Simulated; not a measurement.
```yaml
crystal:
  periodic: [false, false, false]
  atoms:
    - {symbol: Fe, position_ang: [0.000118, -0.000126, -0.000078]}
    - {symbol: F, position_ang: [1.166540, 0.367030, 1.177796]}
    - {symbol: F, position_ang: [-1.166658, -0.366904, -1.177718]}
basis:
  gaussian: {orbitals: def2-TZVP, initial_orbitals: start.molden}
hamiltonian: {xc: pbe}
correlation: {method: rpa}
scf: {omitted_lower_state_checks: [starts]}
```

The file start.molden holds the orbitals of an earlier run on this structure, at another level or in another basis.

```sh
$ dft run in.yaml --threads 4 --pin off --events-out ev --progress --plain --max-ram 3916MiB
```

It prints (some lines left out):

```
Functional definition: PBE
853 factors; integrals over basis functions are off by at most 8.9e-4 eV
mean field evaluation 1: about -39811.2357 eV, gradient 1.1e1 eV
mean field evaluation 2: about -39811.6044 eV, gradient 1.6e0 eV
mean field evaluation 4: about -39811.6308 eV, gradient 3.2e-1 eV
mean field evaluation 8: about -39811.6393 eV, gradient 3.6e-3 eV
mean field evaluation 16: about -39811.6392 eV, gradient 3.0e-2 eV
mean field evaluation 32: about -39811.6393 eV, gradient 4.0e-6 eV
mean field -39811.63925388 eV, -1463.0507572819 hartree, gradient 2.9e-9 eV, S^2 0.000000; 0 other end points of the search recorded, 0 dependent functions left out; unrestricted orbitals would lower it
mean field evaluation 64: about -39764.2852 eV, gradient 5.7e0 eV
7 core orbitals not correlated: weight in the atoms' cores, before any rotation towards them, 1.000 or more for the frozen orbitals, at most 0.000 for the correlated occupied ones
reference -39759.32406703 eV, -1461.1282096254 hartree; 15, 15 occupied and 85, 85 virtual orbitals, 853 factors
Error: the energy between an occupied orbital and the lowest state that it is excited into in its spin channel is -0.0056 eV and must be positive: a state without a gap has no random-phase energy
```

Can the result of this run be used?

No. The run stopped with an error. The reference has no gap: an occupied orbital lies above an empty one, and the correlation energy can't be formed.

Cost: the run behind this (3 atoms in its input) lasted 14 s of wall time on 4 threads of AMD EPYC 7R43. The host was shared, so the time is rough. The program was a development build.
